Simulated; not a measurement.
C3H8Cl3NTi⁻, that is Ti(NMeEt)Cl3 with one electron more. The state is a doublet with charge -1. Geometry PBE0-D4/def2-SVP, that of the neutral singlet; atoms count from 1.

```csv
atom,x (Å),y (Å),z (Å)
Ti1,-2.013,-0.084,-0.371
N2,-0.274,-0.369,0.062
C3,-0.085,-0.691,1.459
C4,0.918,-0.263,-0.760
C5,1.677,1.039,-0.549
H6,0.413,-1.671,1.569
H7,0.512,0.080,1.977
H8,-1.055,-0.755,1.979
H9,1.568,-1.130,-0.539
H10,0.618,-0.352,-1.814
H11,2.573,1.062,-1.188
H12,1.045,1.900,-0.812
H13,2.009,1.161,0.493
Cl14,-2.718,1.569,0.894
Cl15,-3.119,-1.927,0.094
Cl16,-2.068,0.431,-2.494
```

The highest occupied level of the charge -1 doublet lies above zero (up to 0.23 eV). By energy differences its removal costs 1.43 eV (vertical, to the charge 0 singlet, at PBE0-D4/def2-SVP); self-interaction error and the lack of diffuse functions both raise the level.

**Question.** Estimate the Mulliken populations from the PBE0/def2-SVP orbitals of the program.

**Answer.** 
```csv
atom,charge (e),spin (α − β),d electrons
Ti1,0.62,1.03,2.47
N2,-0.58,-0.04,–
C3,0.12,0.01,–
C4,0.11,0.01,–
C5,-0.08,0.00,–
H6,-0.01,0.00,–
H7,0.00,0.00,–
H8,0.04,0.00,–
H9,-0.02,0.00,–
H10,0.02,0.00,–
H11,0.00,0.00,–
H12,0.05,0.00,–
H13,0.02,0.00,–
Cl14,-0.43,-0.01,–
Cl15,-0.43,0.00,–
Cl16,-0.42,0.01,–
```
Mulliken values and Mayer orders depend strongly on the basis.

**Question.** Where does the spin sit?

**Answer.** Summed by element: Ti 1.03, N -0.04, C 0.02, H 0.00, Cl -0.01, of 1 unpaired in all. Largest on single atoms: Ti1 1.03, N2 -0.04, C3 0.01.

**Question.** And the Mayer bond orders between bonded heavy atoms (over 0.3)?

**Answer.** Ti1–N2 1.05 (1.81 Å); Ti1–Cl14 0.97 (2.20 Å); Ti1–Cl15 0.97 (2.20 Å); Ti1–Cl16 0.97 (2.19 Å); N2–C3 0.98 (1.45 Å); N2–C4 1.01 (1.45 Å); C4–C5 1.08 (1.52 Å).
